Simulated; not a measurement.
Species: the silicon ion Si4+. Configuration: [Ne] (the NIST ground configuration). Calculated with a radial shooting solver on a logarithmic mesh with Libxc functionals: non-relativistic Kohn-Sham, SCAN, spin-polarised, spherical densities, point nucleus; meta-GGA in the generalised Kohn-Sham scheme.

Normalised radial functions P(r) = r R(r), r in bohr:

r,1s,2s,2p
0.003585,0.3462,0.0926,0.0011
0.004378,0.4182,0.1119,0.0016
0.005348,0.5040,0.1348,0.0024
0.006531,0.6054,0.1618,0.0036
0.007978,0.7247,0.1936,0.0053
0.009744,0.8635,0.2306,0.0078
0.0119,1.0234,0.2730,0.0114
0.01454,1.2048,0.3209,0.0167
0.01775,1.4070,0.3738,0.0244
0.02169,1.6269,0.4307,0.0354
0.02649,1.8587,0.4893,0.0511
0.03235,2.0926,0.5461,0.0732
0.03951,2.3143,0.5956,0.1041
0.04826,2.5046,0.6305,0.1464
0.05895,2.6401,0.6407,0.2034
0.072,2.6956,0.6147,0.2786
0.08794,2.6478,0.5397,0.3748
0.1074,2.4817,0.4042,0.4937
0.1312,2.1980,0.2018,0.6343
0.1602,1.8171,-0.0678,0.7936
0.1957,1.3830,-0.3877,0.9597
0.239,0.9533,-0.7274,1.1168
0.292,0.5819,-1.0416,1.2425
0.3566,0.3094,-1.2751,1.3126
0.4356,0.1386,-1.3811,1.3052
0.532,0.0503,-1.3376,1.2108
0.6498,0.0142,-1.1567,1.0373
0.7936,0.0030,-0.8856,0.8099
0.9694,0.0004,-0.5908,0.5663
1.184,0.0000,-0.3349,0.3469
1.446,0.0000,-0.1569,0.1808
1.766,0.0000,-0.0583,0.0776

1s: eigenvalue -1847.3 eV, 0 radial nodes, <r> = 0.112 bohr, 90 % of the charge inside 0.199 bohr. 2s: eigenvalue -195.66 eV, 1 radial node at r = 0.153 bohr, <r> = 0.564 bohr, 90 % of the charge inside 0.887 bohr. 2p: eigenvalue -150.53 eV, 0 radial nodes, <r> = 0.530 bohr, 90 % of the charge inside 0.887 bohr.

Timing: the calculation behind this needed 5 s of wall time on one thread (processor not recorded).
